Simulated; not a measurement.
C10H22Ge2N2, SMILES [CH3][Ge]([CH3])([CH3])[N]1C=C[N]([Ge]([CH3])([CH3])[CH3])C=C1. Atoms are numbered in the order given.

```xyz
36

C      4.1703     0.4008    -1.1768
Ge     3.1876     0.1265     0.4832
C      3.2435     1.7246     1.6078
C      3.8406    -1.4360     1.4464
N      1.4262    -0.2508    -0.0030
C      0.5385    -0.7878     0.9563
C     -0.7815    -0.5506     0.9661
N     -1.4391     0.2724     0.0240
C     -0.5487     0.8215    -0.9262
C      0.7711     0.5834    -0.9365
Ge    -3.1863    -0.1331    -0.4903
C     -4.1736    -0.4968     1.1495
C     -3.8733     1.4476    -1.3993
C     -3.1910    -1.6859    -1.6779
H      3.8612     1.3294    -1.6785
H      4.0040    -0.4425    -1.8627
H      5.2477     0.4735    -0.9654
H      4.2742     1.9715     1.9045
H      2.6446     1.5657     2.5167
H      2.8199     2.5817     1.0636
H      4.9235    -1.3430     1.6176
H      3.3513    -1.5380     2.4260
H      3.6559    -2.3497     0.8629
H      0.9787    -1.4272     1.7236
H     -1.4069    -1.0046     1.7369
H     -0.9863     1.4748    -1.6833
H      1.3991     1.0509    -1.6972
H     -4.0285     0.3194     1.8721
H     -3.8496    -1.4402     1.6128
H     -5.2480    -0.5806     0.9275
H     -3.7253     2.3409    -0.7753
H     -3.3720     1.6056    -2.3654
H     -4.9500     1.3294    -1.5927
H     -4.2112    -1.9408    -2.0026
H     -2.5804    -1.4784    -2.5691
H     -2.7589    -2.5556    -1.1612
```

Geometry optimised at PBE0-D3(BJ)/def2-SVP. The values are those of a single conformer.

Two levels are set side by side: PBE-D3(BJ)/def2-SVP and PBE0-D3(BJ)/def2-SVP. Each level has its own optimised geometry; the coordinates shown are those of the second. Differences are taken from unrounded values.

| quantity | PBE0-D3(BJ) |
|---|---|
| mean bond length (Å) | 1.332 |
| bond C1–Ge2 (Å) | 1.948 |
| bond Ge2–C3 (Å) | 1.955 |
| bond Ge2–C4 (Å) | 1.948 |
| bond Ge2–N5 (Å) | 1.866 |
| bond N5–C6 (Å) | 1.413 |
| bond N5–C10 (Å) | 1.413 |
| bond C6–C7 (Å) | 1.341 |
| bond C7–N8 (Å) | 1.413 |
| bond N8–C9 (Å) | 1.413 |
| bond N8–Ge11 (Å) | 1.866 |
| bond C9–C10 (Å) | 1.341 |
| bond Ge11–C12 (Å) | 1.948 |
| bond Ge11–C13 (Å) | 1.949 |
| bond Ge11–C14 (Å) | 1.955 |
| bond C1–H15 (Å) | 1.100 |
| bond C1–H16 (Å) | 1.100 |

### Question
What does PBE-D3(BJ) give, and how far is it from PBE0-D3(BJ)? (The exact figures need the calculation; the answer reports its results.)

### Answer

| quantity | PBE-D3(BJ) | PBE-D3(BJ) minus PBE0-D3(BJ) |
|---|---|---|
| mean bond length (Å) | 1.342 | 0.011 |
| bond C1–Ge2 (Å) | 1.964 | 0.015 |
| bond Ge2–C3 (Å) | 1.972 | 0.017 |
| bond Ge2–C4 (Å) | 1.964 | 0.015 |
| bond Ge2–N5 (Å) | 1.890 | 0.024 |
| bond N5–C6 (Å) | 1.423 | 0.010 |
| bond N5–C10 (Å) | 1.423 | 0.010 |
| bond C6–C7 (Å) | 1.354 | 0.013 |
| bond C7–N8 (Å) | 1.424 | 0.010 |
| bond N8–C9 (Å) | 1.424 | 0.010 |
| bond N8–Ge11 (Å) | 1.890 | 0.024 |
| bond C9–C10 (Å) | 1.354 | 0.013 |
| bond Ge11–C12 (Å) | 1.964 | 0.015 |
| bond Ge11–C13 (Å) | 1.964 | 0.015 |
| bond Ge11–C14 (Å) | 1.972 | 0.017 |
| bond C1–H15 (Å) | 1.108 | 0.008 |
| bond C1–H16 (Å) | 1.107 | 0.008 |

GGA bonds tend to be longer and softer than those of functionals with exact exchange. Differences between two approximate levels are no errors against the true value.
